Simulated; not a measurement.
The gradient vanishes at this geometry of disiloxane (point group Cs).

```xyz
9

Si     1.5691    -0.0619     0.0571
O      0.0436     0.3211    -0.4506
Si    -1.5623     0.1092    -0.1236
H      2.2840    -0.7727    -1.0449
H      2.3001     1.1959     0.3954
H      1.5184    -0.9453     1.2650
H     -2.3380     0.8541    -1.1576
H     -1.8950     0.6422     1.2344
H     -1.9199    -1.3427    -0.1754
```
Charge 0, spin multiplicity 1.

Minimum or saddle, according to PBE/def2-TZVP, restricted as run?

First-order saddle, 53i cm⁻¹. Modes (cm⁻¹): 53i, 18, 93, 583, 688, 693, 706, 725, 919, 921, 921, 923, 927, 979, 1077, 2150, 2161, 2161, 2174, 2175, 2185. The lowest imaginary mode moves mainly H4, H5, H6, H9, H8. Stepping along it and relaxing lowers the energy by 0.008 eV: the bonds are kept (that point against this one: another conformation, H–Si–O–Si torsions 60/180° against 1/60/120/121/180°), and the structure is then essentially C2v, with both silyl groups staggered (minimum; Cs only through a tiny leftover twist).
